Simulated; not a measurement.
Correlation energies from several functionals, in hartree. Species: Cn [Rn] 5f14 6d10 7s2; N3+ [He] 2s2; Al+ [Ne] 3s2; Zn [Ar] 3d10 4s2. All-electron calculation, non-relativistic Kohn-Sham, LDA (Slater exchange, Perdew-Wang correlation), spin-polarised, spherical densities, point nucleus. Program: a radial shooting solver on a logarithmic mesh with Libxc functionals. Every spin shell is full or empty, so the densities are truly spherical. Functionals are evaluated on that one density, not self-consistently.

functional       Cn        N3+       Al+       Zn
PW92        -12.205   -0.29172  -0.93042  -2.6528
PZ          -12.223   -0.29130  -0.92800  -2.6488
PBE         -7.4196  -0.098562  -0.42195  -1.4005
PBEsol      -8.2423   -0.12178  -0.50001  -1.6076
PW91        -7.9240   -0.11305  -0.46531  -1.5207
AM05        -11.581   -0.25588  -0.83711  -2.4414
revTPSS     -7.4666   -0.10521  -0.43950  -1.4290
r2SCAN      -7.4781   -0.10025  -0.42978  -1.4347
B95         -9.2866   -0.12466  -0.49467  -1.6755

Cost: 4 timed runs behind this took 0.23 to 0.54 s of wall time each, on one thread (processor not recorded).
